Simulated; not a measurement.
```xyz
18

C     1.4346    1.6320    1.5561
S     0.9357    1.6868   -0.1426
O     0.0374    2.7980   -0.2956
O     2.1224    1.5863   -0.9469
C     0.0061    0.1956   -0.3445
C     0.6593   -0.9624   -0.7399
C    -0.0721   -2.1297   -0.8884
C    -1.4384   -2.1288   -0.6442
C    -2.0827   -0.9615   -0.2584
C    -1.3605    0.2112   -0.1071
H     2.0501    0.7492    1.7220
H     0.5499    1.6225    2.1908
H     2.0160    2.5392    1.7266
H     1.7221   -0.9322   -0.9472
H     0.4238   -3.0403   -1.2031
H    -2.0075   -3.0434   -0.7646
H    -3.1519   -0.9627   -0.0829
H    -1.8443    1.1400    0.1700
```

The species carries charge 0 and has multiplicity 1.

Task: List the PBE0/def2-TZVPP orbital energies in eV. (An estimate is asked.)

Result: the program gave: Occupied: -2427.19, -522.27, -522.27, -279.36, -279.12, -279.04, -279.03, -278.98, -278.92, -278.91, -221.77, -165.60, -165.59, -165.59, -30.99, -28.11, -24.88, -22.35, -21.70, -21.40, -18.54, -17.74, -16.57, -15.32, -14.05, -13.68, -13.54, -13.04, -13.02, -12.53, -12.25, -12.05, -11.20, -10.81, -10.35, -9.63, -9.30, -8.78, -8.45, -8.04, -7.96. Lowest empty: -1.32, -0.83, 1.13, 1.48, 2.11, 2.12, 2.46, 2.60.
